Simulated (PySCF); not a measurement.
Species: CH11GeNSi2.
SMILES: `[CH3][GeH2][N]([SiH3])[SiH3]`

Computed with TDDFT CAM-B3LYP/def2-SVPD, vertical, gas phase, core orbitals frozen in the response (PySCF 2.14.0, density-fitted response routines). The structure is a single PBE0-D3(BJ)/def2-SVP conformer in the gas phase; no vibrational or solvent corrections. The CAM-B3LYP/def2-SVPD calculation is non-relativistic and has no spin–orbit coupling, an omission that weighs most on germanium. Torsions of this conformer, `[CH3:1][GeH2:2][N:3]([SiH3:4])[SiH3:5]`: C1–Ge2–N3–Si4 35°.

Broadening: Gaussians 0.5 eV wide at half height, area fixed by f = 4.319×10⁻⁹ ∫ε dν̃. The width is an assumption, not a result. The curve ends short of the highest state used, and states not computed would add to its high-energy end.

| E (eV) | ε (L mol⁻¹ cm⁻¹) |
| --- | --- |
| 5.38 | 0 |
| 5.42 | 0 |
| 5.46 | 0 |
| 5.50 | 1 |
| 5.54 | 1 |
| 5.59 | 3 |
| 5.63 | 4 |
| 5.67 | 7 |
| 5.71 | 10 |
| 5.75 | 14 |
| 5.79 | 19 |
| 5.83 | 26 |
| 5.87 | 33 |
| 5.91 | 41 |
| 5.95 | 49 |
| 6.00 | 60 |
| 6.04 | 67 |
| 6.08 | 75 |
| 6.12 | 83 |
| 6.16 | 92 |
| 6.20 | 105 |
| 6.24 | 123 |
| 6.28 | 150 |
| 6.32 | 189 |
| 6.36 | 243 |
| 6.41 | 337 |
| 6.45 | 435 |
| 6.49 | 553 |
| 6.53 | 691 |
| 6.57 | 846 |
| 6.61 | 1017 |
| 6.65 | 1204 |
| 6.69 | 1407 |
| 6.73 | 1629 |
| 6.77 | 1872 |
| 6.82 | 2210 |
| 6.86 | 2506 |
| 6.90 | 2819 |
| 6.94 | 3137 |
| 6.98 | 3439 |
| 7.02 | 3703 |
| 7.06 | 3905 |
| 7.10 | 4026 |
| 7.14 | 4054 |
| 7.19 | 3956 |
| 7.23 | 3786 |
| 7.27 | 3557 |
| 7.31 | 3296 |
| 7.35 | 3031 |
| 7.39 | 2785 |
| 7.43 | 2574 |
| 7.47 | 2404 |
| 7.51 | 2277 |
| 7.55 | 2184 |
| 7.60 | 2102 |
| 7.64 | 2056 |

Task: Locate the maxima and give the states behind the curve.

Result: 174 nm (7.13 eV), ε about 4100, made up of S3 (82%) and S4 (10%) (ε in L mol⁻¹ cm⁻¹; maxima over ε = 5, shares over 10%). The states used: S1 6.13 eV (f 0.0013); S2 6.74 eV (f 0.018); S3 7.12 eV (f 0.062); S4 7.23 eV (f 0.0084); S5 7.58 eV (f 0.021); S6 7.70 eV (f 0.0070); S7 7.77 eV (f 0.0036); S8 7.98 eV (f 0.0080); S9 8.14 eV (f 0.0011); S10 8.24 eV (f 0.078).

Task: What would ε be at 7.13 eV, the highest of these maxima, with half the width (0.25 eV)?

Result: About 7240 L mol⁻¹ cm⁻¹ against 4060, a factor of about 1.8; a lone state at its own centre would give exactly 2.

Task: On this curve, what absorbance would a 10⁻⁵ mol/L sample give at 222 nm over a 1 cm path?

Result: 222 nm is 5.585 eV, where ε is about 2.6 L mol⁻¹ cm⁻¹, so A = ε c l ≈ 2.6e-05 (Beer–Lambert, with the gas-phase spectrum and the assumed width).

Task: Coming from long wavelengths, where does ε first pass 100 L mol⁻¹ cm⁻¹?

Result: At about 200 nm (6.19 eV), 0.06 eV above S1.

All these states lie below the vertical ionisation energy of 9.10 eV (ΔSCF).

On an Arm Neoverse V1 with one thread, shared host, this took 1.8 min.
